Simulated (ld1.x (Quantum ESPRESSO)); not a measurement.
## beryllium (Be): PAW pseudisation with LDA (PZ), non-relativistic reference atom.

- Element: Be
- Generator: ld1.x (Quantum ESPRESSO) 7.5
- Type: PAW
- Functional: LDA (PZ)
- Relativity: non-relativistic
- Frozen core: none
- Valence charge: 4
- Reference configuration: 1s2 2s2 2p0
- Partial waves: 1s (bound): rcut 0.65, rcutus 0.85 bohr; 2s (bound): rcut 0.65, rcutus 0.85 bohr; 2p (bound, empty): rcut 4.15, rcutus 4.70 bohr; 2p channel at 0.6 Ry: rcut 4.15, rcutus 4.70 bohr; 3d channel at 0.25 Ry: rc 3.80 bohr
- Local potential: the d channel
- Core correction: none
- Augmentation charge: BESSEL, radius 0.65 bohr

All-electron outer shells of the reference configuration (LDA (PZ), non-relativistic, ld1.x):

```tsv
shell	level (eV)	outermost node (bohr)	outermost maximum (bohr)
1s	-104.92	–	0.27
2s	-5.61	0.60	2.04
2p	-2.11	–	2.28
```

Does the generator finish with these settings?

Yes, a potential is produced and its reference levels are reproduced.

Estimate the cutoffs (Ry, on a coarse ladder) from which the occupation-weighted sum of valence levels, in a spherical-Bessel basis at the reference potential, stays within 10 and 1 mRy of its value at 400 Ry.

120 Ry and 140 Ry.

Does the potential have ghost states?

No extra level below or beside the all-electron valence levels (s, p, d, f tested).

Is the overlap operator S = 1 + Σ q|β⟩⟨β| positive definite (Bessel basis up to 400 Ry)?

Yes: its lowest eigenvalue is 0.28 (s channel).

Which valence shell sets the plane-wave cutoff?

2s: its level needs 140 Ry to come within 1 mRy, against 80 Ry for 1s.

Test run stopped at test 1 of 9 (negative rho).

The run behind this took 1.7 s of wall time on one thread (processor not recorded).
